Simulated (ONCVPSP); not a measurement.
# Plane-wave convergence, ONCV potential for chromium

ONCVPSP 4.0.1 input, shortened (lines: element, Z, core and valence counts, functional; n l f; lmax; l rc ep ncon nbas qcut; lloc lpopt rc5 dvloc0; l nproj debl; icmod fcfact rcfact), PW91, fully relativistic:

```
  Cr 24.00    3    4  -109134      upf
    1    0    2.00
    2    0    2.00
    2    1    6.00
    3    0    2.00
    3    1    6.00
    3    2    5.00
    4    0    1.00
    2
    0    1.45    0.00    5    9   10.90
    1    1.20    0.00    3    7    8.90
    2    1.85    0.00    4    8    6.90
    4    5    1.15    6.00
    0    2    3.30
    1    2    2.90
    2    2    1.40
    3    6.00    1.75
```

Open shells are filled in proportion to 2j + 1.

**Question.** For each optimised wave give the share of its norm inside rc, the residual kinetic energy above qcut (Ha) and the cutoffs (Ha) for errors of 10, 1, 0.1 and 0.01 mHa per electron.

**Answer.**

```json
{"wave": "3s", "norm inside rc": "0.931", "residual KE": "1.3e-07", "10 mHa": "28.8", "1 mHa": "37.8", "0.1 mHa": "44.8", "0.01 mHa": "50.4"}
{"wave": "4s", "norm inside rc": "0.033", "residual KE": "2.6e-08", "10 mHa": "17.0", "1 mHa": "29.6", "0.1 mHa": "38.9", "0.01 mHa": "46.1"}
{"wave": "3p j=3/2", "norm inside rc": "0.760", "residual KE": "9.2e-07", "10 mHa": "20.1", "1 mHa": "26.1", "0.1 mHa": "30.9", "0.01 mHa": "34.9"}
{"wave": "p projector 2 j=3/2", "norm inside rc": "0.044", "residual KE": "1.1e-06", "10 mHa": "16.2", "1 mHa": "22.5", "0.1 mHa": "28.0", "0.01 mHa": "32.3"}
{"wave": "3p j=1/2", "norm inside rc": "0.768", "residual KE": "9.7e-07", "10 mHa": "20.6", "1 mHa": "26.6", "0.1 mHa": "31.6", "0.01 mHa": "35.6"}
{"wave": "p projector 2 j=1/2", "norm inside rc": "0.044", "residual KE": "9.4e-07", "10 mHa": "16.5", "1 mHa": "22.9", "0.1 mHa": "28.4", "0.01 mHa": "33.0"}
{"wave": "3d j=5/2", "norm inside rc": "0.734", "residual KE": "4.9e-04", "10 mHa": "19.0", "1 mHa": "22.8", "0.1 mHa": "59.1", "0.01 mHa": "77.7"}
{"wave": "d projector 2 j=5/2", "norm inside rc": "0.106", "residual KE": "1.4e-03", "10 mHa": "19.9", "1 mHa": "24.7", "0.1 mHa": "72.7", "0.01 mHa": "89.2"}
{"wave": "3d j=3/2", "norm inside rc": "0.738", "residual KE": "5.0e-04", "10 mHa": "19.0", "1 mHa": "22.8", "0.1 mHa": "59.5", "0.01 mHa": "77.7"}
{"wave": "d projector 2 j=3/2", "norm inside rc": "0.106", "residual KE": "1.5e-03", "10 mHa": "19.9", "1 mHa": "24.8", "0.1 mHa": "72.9", "0.01 mHa": "89.3"}
```

The occupied waves need 38 Ha and 60 Ha for 1 and 0.1 mHa. 1 of 4 tests not solved or not reliable.

The ONCVPSP run behind this took 8.5 s of wall time on one thread (processor not recorded).
